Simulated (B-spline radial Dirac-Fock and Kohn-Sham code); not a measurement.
Method: Dirac-Fock orbitals of the configuration average with a finite nucleus. Computed with a radial atomic solver.

**Question.** This computed X-ray form factor belongs to an atom or ion in its tabulated ground configuration. Which?

```tsv
sin θ/λ (Å⁻¹)	f₀
0.12	10.967
0.18	10.925
0.21	10.899
0.48	10.494
0.58	10.280
0.87	9.527
1.06	8.972
1.29	8.282
1.93	6.465
```

**Answer.** Tc³²⁺, with 11 electrons in [Ne] 3s1. f₀ tends to the number of electrons as s goes to zero, which the first rows give only roughly, and the rate of fall reflects the nuclear charge, 43.

**Question.** This computed X-ray form factor belongs to an atom or ion in its tabulated ground configuration. Which?

| sin θ/λ (Å⁻¹) | f₀ |
| --- | --- |
| 0.25 | 6.973 |
| 0.45 | 6.914 |
| 0.5 | 6.894 |
| 0.7 | 6.794 |
| 0.8 | 6.733 |
| 1.2 | 6.419 |
| 1.6 | 6.015 |
| 2.5 | 4.926 |
| 4 | 3.211 |

**Answer.** Ba⁴⁹⁺, with 7 electrons in [He] 2s2 2p3. f₀ tends to the number of electrons as s goes to zero, which the first rows give only roughly, and the rate of fall reflects the nuclear charge, 56.

**Question.** This computed X-ray form factor belongs to an atom or ion in its tabulated ground configuration. Which?

```csv
sin θ/λ (Å⁻¹),f₀
0.08,52.857
0.09,52.819
0.11,52.730
0.15,52.500
0.31,50.912
0.51,47.623
1.72,22.055
2.43,15.660
2.89,13.539
```

**Answer.** Cm⁴³⁺, with 53 electrons in [Kr] 4d10 4f7. f₀ tends to the number of electrons as s goes to zero, which the first rows give only roughly, and the rate of fall reflects the nuclear charge, 96.
